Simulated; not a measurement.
Results of a calculation; reference values are marked as such.
The thorium ion Th4+, configuration [Xe] 4f14 5d9.75 6s2 6p6 7s0.25 (fractional occupations, a model configuration). Level of theory: Dirac Kohn-Sham, PBE, spin-unpolarised, spherical densities, finite nucleus; open shells are shared between the two j in proportion to 2j + 1; Fermi nuclear charge, rms radius 5.7848 fm (a radial shooting solver on a logarithmic mesh with Libxc functionals).

Normalised radial functions P(r) = r R(r) (large component), r in bohr:

| r | 5d5/2 | 6s1/2 | 6p1/2 |
|---|---|---|---|
| 0.001036 | 0.0000 | 0.0639 | 0.0099 |
| 0.001415 | 0.0000 | 0.0775 | 0.0134 |
| 0.001934 | 0.0001 | 0.0924 | 0.0182 |
| 0.002642 | 0.0002 | 0.1074 | 0.0250 |
| 0.00358 | 0.0005 | 0.1202 | 0.0344 |
| 0.004891 | 0.0012 | 0.1279 | 0.0481 |
| 0.006682 | 0.0028 | 0.1246 | 0.0670 |
| 0.009129 | 0.0064 | 0.1033 | 0.0921 |
| 0.01237 | 0.0143 | 0.0587 | 0.1217 |
| 0.0169 | 0.0312 | -0.0142 | 0.1531 |
| 0.02309 | 0.0650 | -0.1042 | 0.1739 |
| 0.03129 | 0.1246 | -0.1774 | 0.1637 |
| 0.04275 | 0.2224 | -0.1838 | 0.0970 |
| 0.05841 | 0.3492 | -0.0713 | -0.0355 |
| 0.07979 | 0.4519 | 0.1343 | -0.1875 |
| 0.1081 | 0.4211 | 0.2709 | -0.2387 |
| 0.1477 | 0.1420 | 0.1424 | -0.0763 |
| 0.2018 | -0.3349 | -0.2176 | 0.2262 |
| 0.2757 | -0.6575 | -0.3699 | 0.3281 |
| 0.3737 | -0.4202 | 0.0064 | 0.0035 |
| 0.5105 | 0.3562 | 0.5118 | -0.4467 |
| 0.6974 | 1.0687 | 0.3596 | -0.3908 |
| 0.9528 | 1.1544 | -0.4252 | 0.2567 |
| 1.291 | 0.7354 | -0.9657 | 0.8400 |
| 1.764 | 0.2822 | -0.8273 | 0.8722 |
| 2.41 | 0.0606 | -0.3685 | 0.4843 |
| 3.266 | 0.0067 | -0.0874 | 0.1516 |
| 4.462 | 0.0003 | -0.0088 | 0.0223 |
| 6.096 | 0.0000 | -0.0003 | 0.0012 |
| 8.328 | 0.0000 | 0.0000 | 0.0000 |

5d5/2: eigenvalue -123.35 eV, 2 radial nodes at r = 0.163, 0.449 bohr, <r> = 0.937 bohr, 90 % of the charge inside 1.37 bohr. 6s1/2: eigenvalue -79.649 eV, 5 radial nodes at r = 0.0160, 0.0656, 0.169, 0.372, 0.815 bohr, <r> = 1.51 bohr, 90 % of the charge inside 2.13 bohr. 6p1/2: eigenvalue -62.634 eV, 4 radial nodes at r = 0.0543, 0.160, 0.375, 0.856 bohr, <r> = 1.66 bohr, 90 % of the charge inside 2.36 bohr.

The calculation behind this took 0.23 s on one thread (processor not recorded).
